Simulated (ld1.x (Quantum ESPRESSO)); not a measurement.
# Plane-wave convergence, TM potential for antimony (Sb)

ld1.x (Quantum ESPRESSO) 7.5 input, shortened:

```
&input
   title='Sb', zed=51., rel=1, dft='BP', iswitch=3,
   config='[Kr] 4d10 5s2 5p3 5d-2'
 /
 &inputp
   pseudotype=2, tm=.true., lloc=-1, rcloc=1.25,
   nlcc=.true.
 /
3
5S  1  0   2.00   0.00  1.45  1.45  0.0
5P  2  1   3.00   0.00  1.75  1.75  0.0
5D  3  2  -2.00  -0.09  1.85  1.85  0.0
 &test
   configts(1)='5s2 5p3'
 /
```

The pseudo-atom Hamiltonian at the reference potential is diagonalised in spherical Bessel functions j_l(qr) that vanish at 20 bohr, with q² up to the cutoff. All-electron valence levels (Ry): 5s -0.9543, 5p -0.3644.

**Question.** How do the lowest levels (Ry) of each channel move with the cutoff, and are there ghosts?

**Answer.**

```
cutoff (Ry)     s #1     s #2     p #1     p #2    p #3      d #1    f #1    f #2  Σ f·Δε (mRy)
          8  -1.0276  -0.0358  -0.3522   0.0210  0.1256   -1.6099  0.1033  0.2335         183.5
         12  -1.4053  -0.0709  -0.3629   0.0205  0.1246   -3.2500  0.1033  0.2335         906.5
         21  -5.3136  -0.8289  -0.3738   0.0202  0.1239   -4.5496  0.1033  0.2335         278.8
         30  -7.7586  -0.9284  -1.1470  -0.3596  0.0204   -4.6160  0.1033  0.2335          66.4
         40  -8.9681  -0.9500  -2.1116  -0.3638  0.0204   -4.7107  0.1033  0.2335          10.6
         50  -9.2268  -0.9505  -2.4658  -0.3639  0.0203   -5.1351  0.1033  0.2334           9.2
         70  -9.2967  -0.9524  -2.6135  -0.3643  0.0203   -7.6620  0.1033  0.2334           4.1
         90  -9.3153  -0.9527  -2.6494  -0.3644  0.0203  -12.0830  0.1033  0.2334           3.5
        110  -9.3250  -0.9536  -2.6570  -0.3644  0.0203  -14.7043  0.1033  0.2334           1.6
        160  -9.3274  -0.9540  -2.6573  -0.3644  0.0203  -15.9135  0.1033  0.2334           0.6
        200  -9.3279  -0.9542  -2.6574  -0.3644  0.0203  -15.9486  0.1033  0.2334           0.2
        400  -9.3283  -0.9543  -2.6574  -0.3644  0.0203  -15.9638  0.1033  0.2334           0.0
```

Result: ghost states, extra bound levels that the all-electron valence spectrum of the same l lacks: d at -217.2 eV, s at -126.9 eV, p at -36.2 eV (a true bound ghost makes a file unfit for plane-wave use); 10 mRy is reached at 45 Ry and 1 mRy at 160 Ry.

The calculation behind this needed 1.9 s (wall time) on one thread (processor not recorded).
